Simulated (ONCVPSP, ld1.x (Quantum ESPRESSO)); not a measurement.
Pseudopotentials across the periodic table

Generated with ld1.x 7.5 (TM, RRKJ, ultrasoft, PAW), atompaw 4.2 or ONCVPSP 4.0.1. The cutoff is in Ry: for ld1.x and atompaw files where the sum of valence levels is converged to 10 mRy in a Bessel basis, for ONCV files where the hardest occupied wave has 1 mHa per electron of residual kinetic energy. The error is the largest all-electron minus pseudo excitation energy over each file’s own test configurations (ionisations up to +4, promotions, holes and added fractions of an electron), all of which were solved. The labels leave out finer settings (local radius, basis sizes, second energies), which also bear on the numbers. Spin-polarised tests are not counted. The rows are a selection from randomly drawn settings: files with unsolved tests, undetermined cutoffs or missed reference levels are left out.

A true bound ghost makes a file unfit for plane-wave use even where its test errors are small: the radial tests pick states by their node count and pass the ghost by.

```csv
element,potential,cutoff (Ry),largest error (meV),bound ghosts
N,"ONCV, PBE, scalar-relativistic, rc 0.90/1.30/1.00 (spd), local smoothed, core correction no, reference 2s1.75 2p3.25, qcut 5.9/7/10.6, projectors 2/3/1",165,+189,none
S,"ultrasoft, LDA (PZ), non-relativistic, rc 1.50/1.30 (sp), local smoothed, core correction yes, reference 3s2 3p4",15,-43,none
S,"ONCV, LDA (Perdew-Zunger), non-relativistic, rc 1.15/1.15 (sp), local p, core correction yes, reference 3s2 3p4, qcut 6.1/7.8, projectors 1/0",290,+157,none
Cl,"TM semilocal, PBE, non-relativistic, rc 0.95/1.10/1.05 (spd), local d, core correction no, reference 3s2 3p4.5",140,+274,none
Cl,"ONCV, PBE, scalar-relativistic, rc 1.25/1.30/1.05 (spd), local smoothed, core correction yes, reference 3s1 3p6, qcut 4.6/6.7/10.3, projectors 2/1/2",92,+28,none
Se,"PAW, LDA (PZ), scalar-relativistic, rc 1.70/1.88/2.30 (spd), local smoothed, core correction yes, reference 4s2 4p4",15,-107,none
W,"ONCV, PBEsol, scalar-relativistic, rc 2.80/3.00/1.75 (spd), local smoothed, core correction yes, reference 5d4 6s1.5, qcut 2.5/3.3/5, projectors 2/2/2",29,-50,s
Fr,"ONCV, LDA (Perdew-Wang 92), scalar-relativistic, rc 2.50/2.65/2.70 (spd), local smoothed, core correction no, reference 6s2 6p6, qcut 5/4.9/3.7, projectors 3/1/2",17,+8.6,none
```

**Question.** Fill in the row for Am: ONCV, LDA (Perdew-Zunger), fully relativistic, rc 2.40/2.90/2.40 (spd), local smoothed, core correction no, reference 6s2 6p6 7s2, qcut 6.4/5.2/4.1, projectors 2/1/2.

**Answer.** cutoff 24 Ry, largest error +40 meV, bound ghosts: none.

Timing: 9 timed runs behind this took 0.6 to 11 s of wall time each (median 3 s), on one thread (processor not recorded).
